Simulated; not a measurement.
All-electron atom: Db+ in [Rn] 5f14 6d2 7s2. Calculated with a radial shooting solver on a logarithmic mesh with Libxc functionals: Dirac Kohn-Sham, PBE, spin-unpolarised, spherical densities, finite nucleus; open shells fill j = l - 1/2 first; Fermi nuclear charge, rms radius 5.96 fm (estimated from 0.836 A^(1/3) + 0.57 fm).

Unscreened Slater integrals over Kohn-Sham orbitals (hartree). Large and small components are both included. Empty in this configuration: 6d5/2.

| integral | value |
|---|---|
| F0(6d3/2,6d3/2) | 0.40935 |
| F2(6d3/2,6d3/2) | 0.21257 |
| F0(6d3/2,7s1/2) | 0.34281 |
| G2(6d3/2,7s1/2) | 0.12834 |
| F0(6d3/2,5f7/2) | 0.51891 |
| F2(6d3/2,5f7/2) | 0.15237 |
| G3(6d3/2,5f7/2) | 0.055879 |
| G5(6d3/2,5f7/2) | 0.042823 |
| F0(6d3/2,5f5/2) | 0.52065 |
| F2(6d3/2,5f5/2) | 0.14818 |
| G1(6d3/2,5f5/2) | 0.064510 |
| G3(6d3/2,5f5/2) | 0.051691 |
| F0(6d3/2,6d5/2) | 0.39421 |
| F2(6d3/2,6d5/2) | 0.20366 |
| G2(6d3/2,6d5/2) | 0.20286 |
| G4(6d3/2,6d5/2) | 0.13324 |
| F0(7s1/2,7s1/2) | 0.30852 |
| F0(7s1/2,5f7/2) | 0.39238 |
| G3(7s1/2,5f7/2) | 0.018529 |
| F0(7s1/2,5f5/2) | 0.39323 |
| G3(7s1/2,5f5/2) | 0.017611 |
| F0(7s1/2,6d5/2) | 0.33493 |
| G2(7s1/2,6d5/2) | 0.13853 |
| F0(5f7/2,5f7/2) | 0.99362 |
| F2(5f7/2,5f7/2) | 0.49668 |
| F4(5f7/2,5f7/2) | 0.32655 |
| F6(5f7/2,5f7/2) | 0.24077 |
| F0(5f7/2,5f5/2) | 1.0077 |
| F2(5f7/2,5f5/2) | 0.50389 |
| F4(5f7/2,5f5/2) | 0.33147 |
| G2(5f7/2,5f5/2) | 0.50276 |
| G4(5f7/2,5f5/2) | 0.33087 |
| G6(5f7/2,5f5/2) | 0.24406 |
| F0(5f7/2,6d5/2) | 0.48690 |
| F2(5f7/2,6d5/2) | 0.13256 |
| F4(5f7/2,6d5/2) | 0.064561 |
| G1(5f7/2,6d5/2) | 0.055862 |
| G3(5f7/2,6d5/2) | 0.044917 |
| G5(5f7/2,6d5/2) | 0.034683 |
| F0(5f5/2,5f5/2) | 1.0223 |
| F2(5f5/2,5f5/2) | 0.51189 |
| F4(5f5/2,5f5/2) | 0.33707 |
| F0(5f5/2,6d5/2) | 0.48834 |
| F2(5f5/2,6d5/2) | 0.12867 |
| F4(5f5/2,6d5/2) | 0.061633 |
| G1(5f5/2,6d5/2) | 0.050252 |
| G3(5f5/2,6d5/2) | 0.041386 |
| G5(5f5/2,6d5/2) | 0.032214 |
| F0(6d5/2,6d5/2) | 0.38078 |
| F2(6d5/2,6d5/2) | 0.19710 |
| F4(6d5/2,6d5/2) | 0.12924 |

Timing: the run behind this needed 0.29 s of wall time on one thread (processor not recorded).
